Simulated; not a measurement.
Coupled-cluster diagnostics for WN(NMe2)3 (C₆H₁₈N₄W).

Geometry of the singlet (PBE-D4/def2-SVP):

Cartesian coordinates in Å:
```
W -0.086 -0.083 -0.653
N -0.306 -0.286 -2.316
N 0.739 1.713 -0.482
C 1.080 2.228 0.834
C 1.072 2.647 -1.546
H 2.172 2.442 0.924
H 0.823 1.504 1.637
H 0.536 3.177 1.061
H 0.801 2.219 -2.527
H 0.530 3.615 -1.418
H 2.164 2.882 -1.550
N 1.110 -1.575 -0.123
C 1.512 -1.718 1.267
C 1.680 -2.606 -0.974
H 1.191 -2.700 1.690
H 1.066 -0.926 1.907
H 2.620 -1.650 1.387
H 1.351 -2.464 -2.019
H 2.796 -2.582 -0.946
H 1.368 -3.625 -0.638
N -1.916 -0.204 0.105
C -3.164 -0.416 -0.608
C -2.112 -0.072 1.540
H -3.678 -1.343 -0.258
H -2.973 -0.508 -1.692
H -3.872 0.432 -0.443
H -1.150 0.092 2.073
H -2.775 0.791 1.789
H -2.578 -0.987 1.979
```

In the def2 sets W takes a core potential; there is no spin–orbit coupling. Correlated methods freeze 10 core orbitals; core or outer-core shells of W are correlated, in sets that lack core-valence functions.

Question: Estimate the CCSD(T) correlation energy, the shares of MP2 and (T), T1 and the reference's ⟨S²⟩ for: charge 0, singlet, own geometry in def2-SVP; and the rough time on 2 threads of AMD EPYC 7R13 on a shared host and a share (18 GiB) of an NVIDIA H100 80GB HBM3.

Answer: 
```
                          state     basis  correlation (eV)  MP2 share (%)  (T) share (%)     T1  ⟨S²⟩ (pure)  wall time                  remarks
charge 0, singlet, own geometry  def2-SVP           -57.018           94.4            4.0  0.017  0.00 (0.00)      9.5 s  restricted SCF unstable
```
Customary marks for T1 are 0.02 (closed shells), 0.045 (open shells) and about 0.05 (3d metals). T1 stays under 0.02 throughout.
